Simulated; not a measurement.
Reactions of C2H7OSb (`C[O][SbH][CH3]`).

Computed with an electronic-structure code on PBE0-D4/def2-TZVP structures; ΔE is electronic, products minus reactants. CCSD(T)/CBS adds triple-zeta CCSD(T) − MP2 to the extrapolated MP2 energy (def2 sets, frozen cores). This one scheme is used for every species, atoms too. For atomizations the MP2-based limit and the directly extrapolated one differ by several kJ/mol either way, and by 10 to 25 for some Ge, Se and Sn compounds, so smaller differences from it don't rank the levels. DFT in def2-TZVPP. B3LYP here is the variant with VWN-RPA as its local correlation; programs differ in this. Open shells (•) are unrestricted, without spin–orbit coupling. Spin–orbit coupling would lower the free atoms: a little for C, O. def2 core potentials past Kr. For Sb outer-core shells are correlated without core-valence functions, so the limit isn't a true one: a few kJ/mol of doubt a bond, and 10 to 20 or more in all where bonds break to atoms. Each species was taken in one conformer, which may not be the lowest.

```
                                                                 reaction  CCSD(T)/CBS(def2) (kJ/mol)
                 `C[O][SbH][CH3]` + `BNCO` → `BNC(C)O` + `[CH3][SbH][OH]`                           ?
                            `C[O][SbH][CH3]` + H₂ → `[CH3][SbH2]` + CH₃OH                         -11
                                 `C[O][SbH][CH3]` → `[CH3][SbH2]` + `C=O`                         114
                                `C[O][SbH][CH3]` → 2 C• + 7 H• + O• + Sb•                           ?
                 `C[O][SbH][CH3]` + `N=S=O` → `CN=S=O` + `[CH3][SbH][OH]`                         -44
                   `C[O][SbH][CH3]` + ethanol → `CC[O][SbH][CH3]` + CH₃OH                          -6
                  `C[O][SbH][CH3]` → `[CH2]` (triplet) + `[CH3][SbH][OH]`                         376
                               `C[O][SbH][CH3]` → `C[O]`• + `[CH3][SbH]`•                         307
`C[O][SbH][CH3]` + `CCO[Si](C)(F)Cl` → `CC[O][SbH][O]C` + `C[Si](C)(F)Cl`                          57
                        `C[O][SbH][CH3]` + SiH₄ → `C[O][SbH][SiH3]` + CH₄                           ?
```

(1) Fill in the missing values. (An estimate is asked.)

Largest T1 diagnostic: 0.020, for `N=S=O`.

## Answers

(1) The program gave: `C[O][SbH][CH3]` + `BNCO` → `BNC(C)O` + `[CH3][SbH][OH]`: -78.9 kJ/mol; `C[O][SbH][CH3]` → 2 C• + 7 H• + O• + Sb•: +3760.2 kJ/mol; `C[O][SbH][CH3]` + SiH₄ → `C[O][SbH][SiH3]` + CH₄: -47.0 kJ/mol.

Wall times of runs on species here (2 to 15 atoms): PBE0-D4/def2-TZVPP single point (21 runs), 0.05 to 8 s each on 2 to 4 threads, plus one NVIDIA H100 GPU for 3 of the runs; CCSD(T)/def2-TZVPP single point (21 runs), 0.1 s to 4.2 min each on 2 to 4 threads, plus one NVIDIA H100 GPU for 4 of the runs; PBE0-D4/def2-TZVP relaxation (21 runs), 0.15 s to 2 min each on 2 to 4 threads, plus one NVIDIA H100 GPU for 3 of the runs; PBE0-D4/def2-TZVP vibrational analysis (17 runs), 0.15 s to 2.7 min each on 2 to 4 threads. They ran on various AMD EPYC and Arm Neoverse processors (where recorded). Some hosts and some GPUs were shared, so the times are rough. The program was a development build.
